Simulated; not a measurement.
Isoelectronic series with 6 electrons, all held in the configuration [He] 2s2 2p2, which need not be the ground one along the series. All-electron calculation, scalar-relativistic Kohn-Sham, r2SCAN, spin-polarised, spherical densities, finite nucleus; open shells are filled with parallel spins first (spin-orbit coupling, left out, can overturn this in heavy ions); meta-GGA in the generalised Kohn-Sham scheme; Fermi nuclear charge, rms radius of each element as measured or else 0.836 A^(1/3) + 0.57 fm. Program: a radial shooting solver on a logarithmic mesh with Libxc functionals. Total energies (hartree) and orbital eigenvalues (eV) (* marks an orbital that is empty in some or all of the ions):

| ion | E (hartree) | 2p down* | 2p up | 2s down |
|---|---|---|---|---|
| C | -37.83398 | -2.9707 | -6.3824 | -11.9475 |
| Ti16+ | -661.41125 | -1065.167 | -1093.122 | -1139.620 |
| Zn24+ | -1269.80867 | -2258.712 | -2298.969 | -2379.085 |
| Sr32+ | -2083.93455 | -3901.986 | -3954.607 | -4090.332 |
| Pd40+ | -3113.00277 | -6004.870 | -6069.937 | -6299.373 |
| Xe48+ | -4369.40687 | -8580.016 | -8657.625 | -9041.825 |
| Sm56+ | -5869.5095 | -11642.96 | -11733.23 | -12365.52 |
| Yb64+ | -7634.8838 | -15212.31 | -15315.35 | -16334.54 |
| Pt72+ | -9694.1966 | -19309.94 | -19425.93 | -21035.46 |
| Rn80+ | -12085.5583 | -23961.39 | -24090.49 | -26586.17 |
| Pu88+ | -14861.7191 | -29196.10 | -29338.56 | -33152.65 |
| No96+ | -18098.5022 | -35047.87 | -35204.06 | -40977.68 |
| Ds104+ | -21901.5870 | -41555.49 | -41726.11 | -50413.18 |
| Og112+ | -26436.2819 | -48762.93 | -48949.36 | -62015.11 |

Estimate the row of Si8+.

Answer. E (hartree) -252.16573; 2p down* -314.2424; 2p up -329.9461; 2s down -353.8555.

Time and hardware: 15 timed runs behind this took 0.07 to 0.1 s of wall time each (median 0.08 s), on one thread (processor not recorded).
